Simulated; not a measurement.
Gas-phase electronic energies from the program, PBE0-D4/def2-TZVP geometries. CCSD(T)/CBS adds triple-zeta CCSD(T) − MP2 to the extrapolated MP2 energy (def2 sets, frozen cores). Functionals use def2-TZVPP. B3LYP here is the variant with VWN-RPA as its local correlation; programs differ in this. For Ge outer-core shells are correlated without core-valence functions, which leaves a few kJ/mol of doubt a bond. Scalar relativity is left out up to krypton. Each species was taken in one conformer, which may not be the lowest.

`BC(=C)[O][GeH3]` + `[NH2][GeH3]` → `[GeH3][NH][GeH3]` + `BC(=C)O`  (ligand exchange at a Ge–O bond)

| level | ΔE (kcal/mol) | difference from CCSD(T)/CBS |
| --- | --- | --- |
| PBE-D4 | 2.7 | 0.4 |
| r2SCAN-D4 | 3.1 | 0.8 |
| PBE0-D4 | 2.3 | 0.0 |
| B3LYP-D4 | 3.4 | 1.1 |
| ωB97X-V | 2.9 | 0.6 |
| ωB97M-V | 2.9 | 0.6 |
| B2PLYP | 3.1 | 0.8 |
| PBE | 2.5 | 0.2 |
| r2SCAN | 3.0 | 0.7 |
| PBE0 | 2.1 | -0.2 |
| B3LYP | 3.1 | 0.8 |
| HF/def2-TZVPP | 2.8 | 0.5 |
| MP2/def2-TZVPP | 2.6 | 0.3 |
| SCS-MP2/def2-TZVPP | 2.9 | 0.6 |
| CCSD/def2-TZVPP | 2.4 | 0.1 |
| CCSD(T)/def2-TZVPP | 2.6 | 0.3 |
| HF/def2-QZVPP | 2.9 | 0.6 |
| MP2/def2-QZVPP | 2.5 | 0.2 |
| SCS-MP2/def2-QZVPP | 2.8 | 0.5 |
| HF/CBS(def2) | 2.9 | 0.6 |
| MP2/CBS(def2) | 2.4 | 0.1 |
| CCSD/CBS(def2) | 2.2 | -0.1 |
| CCSD(T)/CBS | 2.3 | 0 |

Largest T1 diagnostic among the species: 0.013.

CCSD(T)/CBS has its own doubt, a few kJ/mol and more with outer-core shells, so smaller differences from it don't rank the levels.

Wall times of runs on species here (7 to 12 atoms): PBE-D4/def2-TZVPP single point (4 runs), 1.2 to 13 s each; B3LYP-D4/def2-TZVPP single point (4 runs), 1.9 to 17 s each; PBE0-D4/def2-TZVP relaxation (4 runs), 9 to 92 s each; CCSD(T)/def2-TZVPP single point (4 runs), 19 s to 3.6 min each. They ran on 2 to 4 threads of Intel Xeon Platinum 8488C or Intel Xeon at 2.5 GHz (where recorded). Some hosts were shared, so the times are rough. The program was a development build.
